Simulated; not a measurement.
Results of a calculation; reference values are marked as such.
Species: Bi4+. Configuration: [Xe] 4f14 5d8 6s1 5f2 (not the ground configuration).

Level of theory: Dirac Kohn-Sham, PBE, spin-unpolarised, spherical densities, finite nucleus; open shells fill j = l - 1/2 first; Fermi nuclear charge, rms radius 5.5211 fm (a radial shooting solver on a logarithmic mesh with Libxc functionals).

Energy parts (hartree):
| part | energy |
|---|---|
| total | -21567.8184 |
| kinetic | 25192.5572 |
| electron-nucleus | -54500.5571 |
| Hartree | 8136.6776 |
| exchange-correlation | -396.4960 |

Orbitals (lengths in bohr, moments of r in powers of bohr; <r^-3> diverges for s and p1/2; r(90%) holds 90 % of the orbital's charge):
| orbital | occ. | eigenvalue (hartree) | <r^-3> | r(90%) | <1/r> |
|---|---|---|---|---|---|
| 1s1/2 | 2 | -3326.105 | - | 0.0290 | 103.2 |
| 2s1/2 | 2 | -598.8188 | - | 0.103 | 25.57 |
| 2p1/2 | 2 | -575.6966 | - | 0.0902 | 25.54 |
| 2p3/2 | 4 | -490.4580 | 24420 | 0.102 | 20.24 |
| 3s1/2 | 2 | -146.0756 | - | 0.252 | 9.375 |
| 3p1/2 | 2 | -135.5633 | - | 0.244 | 9.290 |
| 3p3/2 | 4 | -116.4770 | 5795 | 0.266 | 7.903 |
| 3d3/2 | 4 | -99.15168 | 1019 | 0.240 | 7.804 |
| 3d5/2 | 6 | -95.10421 | 827.0 | 0.247 | 7.498 |
| 4s1/2 | 2 | -35.08653 | - | 0.541 | 3.987 |
| 4p1/2 | 2 | -30.50224 | - | 0.548 | 3.879 |
| 4p3/2 | 4 | -25.79739 | 1436 | 0.597 | 3.400 |
| 4d3/2 | 4 | -18.31626 | 230.0 | 0.619 | 3.205 |
| 4d5/2 | 6 | -17.43754 | 182.3 | 0.635 | 3.098 |
| 4f5/2 | 6 | -7.72705 | 40.74 | 0.692 | 2.769 |
| 4f7/2 | 8 | -7.52475 | 38.56 | 0.701 | 2.729 |
| 5s1/2 | 2 | -7.74463 | - | 1.17 | 1.679 |
| 5p1/2 | 2 | -6.14018 | - | 1.26 | 1.563 |
| 5p3/2 | 4 | -5.21043 | 281.3 | 1.38 | 1.391 |
| 5d3/2 | 4 | -2.91967 | 32.95 | 1.69 | 1.142 |
| 5d5/2 | 4 | -2.79615 | 25.75 | 1.74 | 1.106 |
| 5f5/2 | 2 | -0.86746 | 1.332 | 3.64 | 0.5470 |
| 5f7/2 | 0 | -0.86137 | 1.255 | 3.67 | 0.5398 |
| 6s1/2 | 1 | -2.07384 | - | 2.66 | 0.6948 |

The highest occupied level is 5f5/2 at -23.605 eV. Summed over all electrons, <r^2> = 43.77 bohr^2, which gives a Langevin (diamagnetic) susceptibility term of -34.7 x 10^-6 cm^3/mol. The electron density at the nucleus is 2.969e+06 e/bohr^3.

Time and hardware: the calculation behind this took 0.17 s of wall time on one thread (processor not recorded).
